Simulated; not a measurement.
`[CH3][SnH]([AlH2])[SiH3]` + `C#CC#C` → `C#CC#[C][AlH2]` + `[CH3][SnH2][SiH3]`  (formal exchange of groups at the Al–Sn bond)

Calculated with an electronic-structure code (gas phase, PBE0-D4/def2-TZVP geometries, no zero-point term in ΔE). CCSD(T)/CBS adds triple-zeta CCSD(T) − MP2 to the extrapolated MP2 energy (def2 sets, frozen cores). This one scheme is used for every species. DFT in def2-TZVPP. HSE06 is defined as in plane-wave codes. Elements past krypton have def2 core potentials. For Sn outer-core shells are correlated without core-valence functions, which leaves a few kJ/mol of doubt a bond.

CCSD(T)/CBS gives -23.1 kJ/mol.

(1) Another level gave -28.4 kJ/mol. Which?
A. HF/def2-TZVPP
B. BHLYP/def2-TZVPP
C. BLYP-D4/def2-TZVPP
D. HSE06-D4/def2-TZVPP

(2) What do rigid-rotor, harmonic-oscillator terms from PBE0-D4/def2-TZVP frequencies (298.15 K, 1 bar) make of the CCSD(T)/CBS value? (Estimate.)

Largest T1 diagnostic among the species: 0.014.

Answers

(1) C. BLYP-D4 -28.4, HSE06-D4 -19.4, BHLYP -32.8, HF/def2-TZVPP -37.8 kJ/mol.

(2) The calculation gave: ΔZPE = -6.2 kJ/mol, ΔH = -31.2 kJ/mol, ΔS = 1 J/(mol·K), ΔG = -31.6 kJ/mol.

In def2-TZVPP, CCSD(T) changes the Hartree–Fock value by +9.0 kJ/mol (the triples alone add −0.2 kJ/mol) and MP2 changes it by +7.4 kJ/mol. Leaving LDA and LC-ωPBE aside and taking each functional with its dispersion term where it has one, the values, not all of them listed here, spread over 27.4 kJ/mol, from B97M-V to PBE-D4.

CCSD(T)/CBS has its own doubt, a few kJ/mol and more with outer-core shells, so smaller differences from it don't rank the levels.

Wall-clock times of runs on species here (6 to 13 atoms): PBE-D4/def2-TZVPP single point (4 runs), 0.8 to 4.2 s each; PBE0-D4/def2-TZVPP single point (4 runs), 0.85 to 4.7 s each; PBE0-D4/def2-TZVP relaxation (4 runs), 6.5 to 50 s each; PBE0-D4/def2-TZVP vibrational analysis (4 runs), 24 s to 3.9 min each. They ran on 2 to 4 threads of various Arm Neoverse and Intel Xeon processors (where recorded). Some hosts were shared, so the times are rough. The program was a development build.
